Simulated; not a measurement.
Values are calculated unless marked as measured or tabulated.
Q: Species: Ts I. Configuration: [Rn] 5f14 6d10 7s2 7p4 6f1 (a chosen configuration; the ground configuration is not known). Code: a radial shooting solver on a logarithmic mesh with Libxc functionals. Model: non-relativistic Kohn-Sham, exchange-only LDA, spin-unpolarised, spherical densities, point nucleus; relativity is left out, which matters for an element this heavy. Some entries of the table are withheld. Estimate them.

orbital  occ.  eigenvalue (hartree)  r(max) (bohr)  <r> (bohr)
1s          2                   (1)       0.008578     0.01291
2s          2             -1108.158        0.04612     0.05356
2p          6             -1080.624            (2)     0.04504
3s          2             -303.8802         0.1229      0.1310
3p          6             -289.6421         0.1146      0.1235
3d         10             -262.9273        0.08840      0.1061
4s          2             -88.67129         0.2601         (3)
4p          6             -81.55287         0.2554      0.2651
4d         10             -68.12146         0.2411      0.2556
4f         14             -49.13758         0.1961      0.2337
5s          2             -23.33588         0.5033      0.5179
5p          6                   (4)         0.5093      0.5277
5d         10             -14.26920         0.5209      0.5501
5f         14              -6.59895         0.5413      0.6027
6s          2                   (5)         0.9836       1.040
6p          6              -3.54449          1.032       1.107
6d         10              -1.62840          1.168       1.312
7s          2              -0.66197          2.161       2.413
7p          4              -0.39337          2.460       2.826
7d          0              -0.07719          3.786       4.873
6f          1              -0.00675          17.51       19.26

A: 
(1) 1s eigenvalue (hartree): -6078.897
(2) 2p r(max) (bohr): 0.03558
(3) 4s <r> (bohr): 0.2686
(4) 5p eigenvalue (hartree): -20.13675
(5) 6s eigenvalue (hartree): -4.70301

Timing: the calculation behind this needed 0.17 s of wall time on one thread (processor not recorded).
